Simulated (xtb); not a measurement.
C$_{4}$H$_{5}$ (SMILES [CH-]1[C@@H]2C[C@H]12), charge -1, singlet, from a rough starting geometry.

xtb was given this input:
```
$ xtb mol.xyz --gfn 2 --chrg -1 --opt vtight --json

# file mol.xyz
9

C     -0.08227313     1.27262310     0.46372462
C     -0.01864917    -0.98700287     0.44252666
C      0.75930367     0.11981488    -0.15748568
C     -0.80437770     0.14346484    -0.17869247
H     -0.06311904     2.22835265    -0.06318610
H      0.00123271    -1.05212516     1.58249561
H     -0.04871492    -1.96108377    -0.05196948
H      1.47009277     0.15647471    -1.05502200
H     -1.42205236     0.14857859    -1.03063328
```

Q: Give the HOMO-LUMO gap at the level xtb with GFN2-xTB.

A: 4.82 eV

Q: What total energy at the end of the optimisation does GFN2-xTB give?

A: -11.114128 Ha
